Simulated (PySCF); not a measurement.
Partial charges of `FC/C=C\[SiH2][C@H]([SiH3])C(F)F`

Species: C5H11F3Si2.
Z-matrix (Å and degrees, GFN2-xTB geometry), rows numbered from 1:
```
F 
C   1  1.3726
C   2  1.4934  1  112.78
C   3  1.3251  2  126.51  1    -6.43
Si  4  1.8920  3  128.78  2    -0.35
C   5  1.9103  4  109.47  3    75.21
Si  6  1.9113  5  113.63  4   169.72
C   6  1.5002  5  109.35  4    45.82
F   8  1.3619  6  111.63  5    61.77
F   8  1.3644  6  112.21  5   179.32
H   2  1.0975  1  106.72  3   121.71
H   2  1.0976  1  106.75  3  -121.81
H   3  1.0845  2  111.92  1   173.86
H   4  1.0827  3  116.28  2  -179.98
H   5  1.4598  4  113.35  3   -47.16
H   5  1.4679  4  105.20  3  -167.78
H   6  1.0906  5  108.61  4   -69.90
H   7  1.4633  6  106.56  5    58.61
H   7  1.4623  6  109.44  5   177.93
H   7  1.4613  6  109.21  5   -60.71
H   8  1.1029  6  114.20  5   -59.34
```

Density: PBE0/pcSseg-1 (PySCF); schemes: Mulliken, IAO, Hirshfeld and ESP-fitted. Isolated species at its GFN2-xTB geometry (one conformer only).

Task: Which atoms carry the lowest charge in the Mulliken, IAO, Hirshfeld and ESP-fitted schemes?

Result: All schemes agree: Mulliken C6 (-0.872); IAO C6 (-0.683); Hirshfeld C6 (-0.217); ESP-fitted C6 (-0.393).

Task: Which atoms carry the highest charge in the Mulliken, IAO, Hirshfeld and ESP-fitted schemes?

Result: All schemes agree: Mulliken Si5 (+0.762); IAO Si5 (+0.751); Hirshfeld Si5 (+0.315); ESP-fitted Si5 (+0.450).

Task: What partial charge does each atom carry?

Result: In e:

| atom | environment | Mulliken | IAO | Hirshfeld | ESP-fitted |
| --- | --- | --- | --- | --- | --- |
| F1 | alkyl fluorine | -0.331 | -0.316 | -0.074 | -0.220 |
| C2 | sp3 C–F carbon | +0.209 | +0.030 | +0.032 | +0.105 |
| C3 | alkene CH carbon | -0.217 | -0.137 | -0.040 | -0.070 |
| C4 | alkene CH carbon | -0.460 | -0.439 | -0.144 | -0.383 |
| Si5 | SiH2 silicon | +0.762 | +0.751 | +0.315 | +0.450 |
| C6 | sp3 carbon bound to silicon | -0.872 | -0.683 | -0.217 | -0.393 |
| Si7 | SiH3 silicon | +0.494 | +0.595 | +0.298 | +0.313 |
| C8 | CHF2 carbon | +0.545 | +0.448 | +0.138 | +0.447 |
| F9 | fluorine of a CF2 group | -0.306 | -0.312 | -0.099 | -0.232 |
| F10 | fluorine of a CF2 group | -0.310 | -0.311 | -0.108 | -0.251 |
| H11 | methylene hydrogen | +0.126 | +0.153 | +0.054 | +0.078 |
| H12 | methylene hydrogen | +0.132 | +0.157 | +0.056 | +0.087 |
| H13 | vinylic hydrogen | +0.116 | +0.152 | +0.054 | +0.102 |
| H14 | vinylic hydrogen | +0.138 | +0.164 | +0.046 | +0.164 |
| H15 | Si–H hydrogen | -0.063 | -0.110 | -0.078 | -0.077 |
| H16 | Si–H hydrogen | -0.065 | -0.123 | -0.082 | -0.109 |
| H17 | methine hydrogen | +0.191 | +0.176 | +0.041 | +0.161 |
| H18 | Si–H hydrogen | -0.081 | -0.118 | -0.077 | -0.092 |
| H19 | Si–H hydrogen | -0.057 | -0.103 | -0.075 | -0.061 |
| H20 | Si–H hydrogen | -0.054 | -0.109 | -0.074 | -0.061 |
| H21 | methine hydrogen | +0.103 | +0.138 | +0.035 | +0.042 |

Mean size of the charges over all atoms: Mulliken 0.268 e, IAO 0.263 e, ESP-fitted 0.186 e, Hirshfeld 0.102 e. Each set sums to the total charge, 0, to within 0.001 e. The ESP scheme is a least-squares fit of atom-centred charges to the potential on four shells outside the van der Waals surface, with the total charge fixed.

Task: Sum the charges by element.

Result: 
```tsv
element	atoms	Mulliken	IAO	Hirshfeld	ESP-fitted
F	3	-0.947	-0.939	-0.281	-0.703
C	5	-0.795	-0.782	-0.231	-0.294
Si	2	+1.256	+1.346	+0.613	+0.763
H	11	+0.487	+0.376	-0.100	+0.233
```

Task: How closely do the schemes follow one another over all atoms?

Result: Correlation coefficient and root-mean-square difference: Mulliken with IAO 0.98, 0.073 e; IAO with Hirshfeld 0.97, 0.208 e; IAO with ESP-fitted 0.97, 0.123 e; Mulliken with ESP-fitted 0.97, 0.145 e; Mulliken with Hirshfeld 0.93, 0.239 e; Hirshfeld with ESP-fitted 0.92, 0.120 e.

Task: How many electrons does the Mulliken scheme count on C2?

Result: Z − q = 6 − (+0.209) = 5.791.

The PBE0/pcSseg-1 NMR shielding run behind this (21 atoms in its input) needed 1.8 min of wall time on one thread of Arm Neoverse N1, with a peak memory of 1.1 GiB. The host was shared, so the time is rough.
